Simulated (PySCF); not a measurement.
**Heavy-atom effects in `CC#[N]->[Au][OH]`, C2H4AuNO**

Bonds: Au1-N2 1.961 Å, Au1-O8 1.940 Å, N2-C3 1.154 Å, C3-C4 1.447 Å. C4 carries H5, H6, H7; O8 carries H9.

Method: GIAO shieldings at PBE0/pcSseg-1 (x2c-TZVPall-2c with s functions decontracted on Au), gas phase, finite nuclei, structure from PBE0-D3(BJ)/def2-SVP; PySCF integrals, density fitting.

Equivalent atoms are averaged.

Isotropic shieldings, spin-free X2C:
```csv
atoms,σ (ppm)
Au1,6307
O8,360.0
N2,42.7
C3,73.7
C4,182.4
H5/H6/H7,29.11
H9,31.45
```

Problem. Give the shieldings of the two-component calculation and the changes.

Solution. 
| atoms | place against the nearest atom past Zn | spin change | σ, full (ppm) |
| --- | --- | --- | --- |
| Au1 | itself | +5436 | 11743 |
| O8 | bonded | -5.2 | 354.8 |
| N2 | bonded | -2.0 | 40.8 |
| C3 | 2 bonds away | -2.4 | 71.3 |
| C4 | 3 bonds away | -0.5 | 181.9 |
| H5/H6/H7 | 4 bonds away | +0.35 | 29.47 |
| H9 | 2 bonds away | +0.04 | 31.49 |

Spin change: spin–orbit X2C less spin-free X2C; at a heavy nucleus it also holds the spin-dependent field terms, which shield all compounds of the element alike (a few ppm at F already). Among H and C the largest spin change is at C3 (2 bonds away): deshielded by 2.4 ppm, so its chemical shift rises against a spin-free estimate.

Problem. How much does spin–orbit coupling lower the total energy, and what happens to the HOMO–LUMO gap?

Solution. With screened-nuclear spin–orbit coupling the energy falls by 512.4 eV, nearly all of it in the cores of the heavy atoms; the gap goes from 5.61 to 5.51 eV.

Timing: of two timed runs behind this (inputs of 9 atoms), the shorter took 35 s of wall time and the longer 2.3 min, on one thread of Intel Xeon 6975P-C. The hosts were shared with other jobs, which can slow a run.
